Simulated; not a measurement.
Q: Rg, configuration [Rn] 5f14 6d10 7s1 (a chosen configuration; the ground configuration is not known). Method: scalar-relativistic Kohn-Sham, PBE, spin-polarised, spherical densities, finite nucleus; open shells are filled with parallel spins first (spin-orbit coupling, left out, can overturn this in heavy ions); Fermi nuclear charge, rms radius 6.05 fm (estimated from 0.836 A^(1/3) + 0.57 fm); hard spherical wall at 7 bohr; computed with a radial shooting solver on a logarithmic mesh with Libxc functionals. Some entries of the table are withheld. Estimate them.

orbital  occ.  eigenvalue (eV)  <1/r> (bohr^-1)  <r^2> (bohr^2)
1s up       1        -187480.1            182.7       0.0001453
1s down     1        -187480.1            182.7       0.0001453
2s up       1        -37986.91            43.15        0.002114
2s down     1        -37986.91            43.15        0.002114
2p up       3        -28732.15            30.99        0.002181
2p down     3        -28732.14            30.99        0.002181
3s up       1        -10147.65            15.41         0.01374
3s down     1        -10147.65            15.41         0.01374
3p up       3        -7675.168            12.12         0.01639
3p down     3        -7675.161            12.12         0.01639
3d up       5        -6142.954            10.92         0.01399
3d down     5        -6142.948            10.92         0.01399
4s up       1        -2875.916            6.739         0.06143
4s down     1        -2875.907            6.739         0.06143
4p up       3        -2075.601            5.502         0.07744
4p down     3        -2075.589            5.502         0.07744
4d up       5        -1492.452            4.924         0.08355
4d down     5        -1492.440            4.924         0.08355
4f up       7        -946.8548            4.566         0.07576
4f down     7        -946.8434            4.566         0.07576
5s up       1        -732.5586            3.186          0.2380
5s down     1        -732.5457            3.186          0.2380
5p up       3        -467.2476            2.612          0.3188
5p down     3        -467.2314            2.612          0.3188
5d up       5        -256.1576            2.227          0.4112
5d down     5        -256.1332            2.227          0.4112
6s up       1        -125.6141            1.436           1.008
6s down     1        -125.5884            1.436           1.007
5f up       7         -62.9217            1.779          0.6213
5f down     7         -62.8923            1.779          0.6211
6p up       3         -55.9349            1.095           1.615
6p down     3         -55.8633            1.097           1.609
7s up       1          -8.4534           0.4969           7.303
7s down     0          -7.8194           0.4965           7.362
6d up       5          -6.3671           0.7007             (1)
6d down     5          -5.9786           0.7070             (2)
7p up       0           0.0506           0.3308           14.27
7p down     0           0.5488           0.3263           14.54
7d up       0           6.7967           0.2899           20.52
7d down     0           7.0970           0.2876           20.62
6f up       0           9.5898           0.2455           20.54
6f down     0           9.9587           0.2435           20.75

A: 
(1) 6d up <r^2> (bohr^2): 4.083
(2) 6d down <r^2> (bohr^2): 4.022

Cost: the run behind this took 0.27 s of wall time on one thread (processor not recorded).
